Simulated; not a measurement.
Species: the fermium ion Fm15+. Configuration: [Hg] 5f5. All-electron calculation, scalar-relativistic Kohn-Sham, SCAN, spin-polarised, spherical densities, finite nucleus; open shells are filled with parallel spins first (spin-orbit coupling, left out, can overturn this in heavy ions); meta-GGA in the generalised Kohn-Sham scheme; Fermi nuclear charge, rms radius 5.89 fm (estimated from 0.836 A^(1/3) + 0.57 fm). Program: a radial shooting solver on a logarithmic mesh with Libxc functionals.

Unscreened Slater integrals over Kohn-Sham orbitals (eV). They are taken over the spin-up orbitals.

| integral | value |
|---|---|
| F0(5f,5f) | 28.812 |
| F2(5f,5f) | 15.003 |
| F4(5f,5f) | 10.109 |
| F6(5f,5f) | 7.5505 |
| F0(5f,6s) | 24.694 |
| G3(5f,6s) | 6.5208 |
| F0(5f,5d) | 31.109 |
| F2(5f,5d) | 15.966 |
| F4(5f,5d) | 10.720 |
| G1(5f,5d) | 19.730 |
| G3(5f,5d) | 12.469 |
| G5(5f,5d) | 9.0154 |
| F0(5f,5p) | 32.460 |
| F2(5f,5p) | 15.965 |
| G2(5f,5p) | 14.209 |
| G4(5f,5p) | 9.7944 |
| F0(6s,6s) | 22.481 |
| F0(6s,5d) | 25.897 |
| G2(6s,5d) | 4.5565 |
| F0(6s,5p) | 26.559 |
| G1(6s,5p) | 2.7236 |
| F0(5d,5d) | 34.193 |
| F2(5d,5d) | 18.202 |
| F4(5d,5d) | 12.507 |
| F0(5d,5p) | 36.094 |
| F2(5d,5p) | 19.055 |
| G1(5d,5p) | 23.904 |
| G3(5d,5p) | 15.174 |
| F0(5p,5p) | 38.469 |
| F2(5p,5p) | 20.774 |

Derived for the open shells (J is the average intra-shell exchange parameter used in DFT+U). 5f: F4/F2 = 0.674, F6/F2 = 0.503, J = (286 F2 + 195 F4 + 250 F6)/6435 = 1.266 eV.

Time and hardware: the calculation behind this took 0.3 s on one thread (processor not recorded).
